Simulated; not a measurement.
Reactions of BClGaH5Si, SMILES `[SiH3][B](Cl)[GaH2]`.

Calculated with an electronic-structure code (gas phase, PBE0-D4/def2-TZVP geometries, no zero-point term in ΔE). CCSD(T)/CBS adds triple-zeta CCSD(T) − MP2 to the extrapolated MP2 energy (def2 sets, frozen cores). This one scheme is used for every species. Double bonds are as drawn, so ΔE can hold a change between cis and trans. Functionals use def2-TZVPP. Elements past krypton have def2 core potentials. For Ga, Sb outer-core shells are correlated without core-valence functions, which leaves a few kJ/mol of doubt a bond. Scalar relativity is left out up to krypton. Each species was taken in one conformer, which may not be the lowest.

```
                                                                                 reaction  CCSD(T)/CBS(def2) (kJ/mol)
 `[SiH3][B](Cl)[GaH2]` + `[SiH3]/C=C/[SiH3]` → `[SiH3][BH][GaH2]` + `[SiH3]/C=C/[SiH2]Cl`                         -12
            `[SiH3][B](Cl)[GaH2]` + `CO[SiH](O)Cl` → `CO[SiH](O)[GaH2]` + `[SiH3]B(Cl)Cl`                           ?
                                 `[SiH3][B](Cl)[GaH2]` + CH₄ → `C[B]([SiH3])[GaH2]` + HCl                          95
                               `[SiH3][B](Cl)[GaH2]` + `BN` → `[SiH3]BCl` + `B[NH][GaH2]`                           ?
                                 `[SiH3][B](Cl)[GaH2]` + NH₃ → `N[B]([SiH3])[GaH2]` + HCl                         -43
                                  `[SiH3][B](Cl)[GaH2]` + CH₄ → `CB([SiH3])Cl` + `[GaH3]`                          -8
                                      `[SiH3][B](Cl)[GaH2]` + H₂ → `[SiH3]BCl` + `[GaH3]`                         -21
            `[SiH3][B](Cl)[GaH2]` + `COC[SiH2]C` → `COB([SiH3])Cl` + `C[SiH2][CH2][GaH2]`                           ?
`[SiH3][B](Cl)[GaH2]` + `[CH3][Sb]([CH3])[OH]` → `[CH3][Sb]([OH])[GaH2]` + `CB([SiH3])Cl`                         -73
          `[SiH3][B](Cl)[GaH2]` + `[SiH3][Zn][Cl]` → `[SiH3]B(Cl)Cl` + `[SiH3][Zn][GaH2]`                          16
```

(1) Fill in the missing values. (Best estimate.)

Largest T1 diagnostic: 0.015, for `[SiH3][BH][GaH2]`.

Results:

(1) The program gave: `[SiH3][B](Cl)[GaH2]` + `CO[SiH](O)Cl` → `CO[SiH](O)[GaH2]` + `[SiH3]B(Cl)Cl`: +16.9 kJ/mol; `[SiH3][B](Cl)[GaH2]` + `BN` → `[SiH3]BCl` + `B[NH][GaH2]`: -52.0 kJ/mol; `[SiH3][B](Cl)[GaH2]` + `COC[SiH2]C` → `COB([SiH3])Cl` + `C[SiH2][CH2][GaH2]`: -265.9 kJ/mol.

Wall times of runs on species here (2 to 15 atoms): PBE0-D4/def2-TZVPP single point (25 runs), 0.05 to 9.5 s each on 2 to 4 threads, plus one NVIDIA H100 GPU for one of the runs; PBE0-D4/def2-TZVP relaxation (25 runs), 0.15 s to 4.2 min each on 2 to 4 threads, plus one NVIDIA H100 GPU for 3 of the runs; CCSD(T)/def2-TZVPP single point (23 runs), 0.1 s to 9.5 min each on 2 to 4 threads, plus one NVIDIA H100 GPU for 4 of the runs; PBE0-D4/def2-TZVP vibrational analysis (22 runs), 0.15 s to 7.9 min each on 2 to 4 threads, plus one NVIDIA H100 GPU for 2 of the runs. They ran on various AMD EPYC, Arm Neoverse and Intel Xeon processors (where recorded). Some hosts and some GPUs were shared, so the times are rough. The program was a development build.
